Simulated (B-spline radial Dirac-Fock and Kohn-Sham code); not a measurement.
**Relativistic shifts of the levels of No⁷⁸⁺**

System: No⁷⁸⁺, configuration [Ar] 3d6.

Both columns are ΔSCF binding energies of the configuration average from a radial atomic solver: non-relativistic Hartree-Fock with a point nucleus, and Dirac-Fock with a finite nucleus and the Coulomb interaction alone, averaged over the two j levels with weights 2j+1.

```
shell  Hartree-Fock (eV)  Dirac-Fock (eV)  shift (eV)  shift (%)
   1s           131298.9         156695.6   +25396.65     +19.34
   2s            28277.0          35630.3    +7353.28     +26.00
   2p            27645.6          30340.1    +2694.55      +9.75
   3s            11237.4          13403.0    +2165.57     +19.27
   3p            10947.4          11884.2     +936.80      +8.56
   3d            10485.7          10610.4     +124.68      +1.19
```

Relativity binds 1s, 2s, 2p, 3s, 3p, 3d more strongly, among those listed most of all 2s in relative terms.

Values without a named source are computed, but for edge energies of neutral atoms, which are taken from tables.
